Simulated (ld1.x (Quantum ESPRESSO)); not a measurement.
**Plane-wave convergence, PAW potential for Mo**

| Item | Value |
| --- | --- |
| Element | Mo (Z = 42) |
| Generator | ld1.x (Quantum ESPRESSO) 7.5 |
| Type | PAW |
| Functional | PBE |
| Relativity | scalar-relativistic |
| Frozen core | [Ar] 3d10 4s2 |
| Valence charge | 12 |
| Reference configuration | 4p6 4d5 5s1 5p0 |
| Partial waves | 5s (bound): rcut 2.30, rcutus 3.15 bohr; 5s channel at 1.45 Ry: rcut 2.30, rcutus 3.15 bohr; 4p (bound): rcut 2.10, rcutus 2.40 bohr; 5p (bound, empty): rcut 2.10, rcutus 2.40 bohr; 4d (bound): rcut 1.75, rcutus 2.45 bohr; 4d channel at 4.7 Ry: rcut 1.75, rcutus 2.45 bohr |
| Local potential | all-electron potential smoothed inside 3.15 bohr (lloc = -1) |
| Core correction | a·sin(br)/r model core, default radius (core density twice the valence density) |
| Augmentation charge | BESSEL, radius 1.50 bohr |

The pseudo-atom Hamiltonian at the reference potential is diagonalised in spherical Bessel functions j_l(qr) that vanish at 20 bohr, with q² up to the cutoff. All-electron valence levels (Ry): 5s -0.3003, 4p -2.8286, 5p -0.0767, 4d -0.2758.

How do the lowest levels (Ry) of each channel move with the cutoff, and are there ghosts?

```tsv
cutoff (Ry)	s #1	p #1	p #2	d #1	d #2	f #1	Σ f·Δε (mRy)
8	-0.3005	-2.7983	-0.0410	-0.0051	0.0684	0.1049	1536.3
10	-0.3005	-2.8187	-0.0439	-0.1769	0.0558	0.1049	554.7
15	-0.3005	-2.8282	-0.0561	-0.2717	0.0543	0.1049	23.6
18	-0.3005	-2.8283	-0.0661	-0.2755	0.0543	0.1049	4.0
21	-0.3005	-2.8284	-0.0740	-0.2756	0.0543	0.1049	3.0
25	-0.3005	-2.8286	-0.0762	-0.2757	0.0543	0.1049	1.4
35	-0.3005	-2.8286	-0.0766	-0.2759	0.0543	0.1049	0.3
40	-0.3005	-2.8286	-0.0767	-0.2759	0.0543	0.1049	0.2
400	-0.3005	-2.8286	-0.0768	-0.2759	0.0543	0.1049	0.0
```

Result: no extra level below or beside the all-electron valence levels (s, p, d, f tested); 10 mRy is reached at 18 Ry and 1 mRy at 30 Ry.

Test run stopped at test 5 of 7 (negative rho), 3 before it not solved.

The run behind this took 3.2 s of wall time on one thread (processor not recorded).
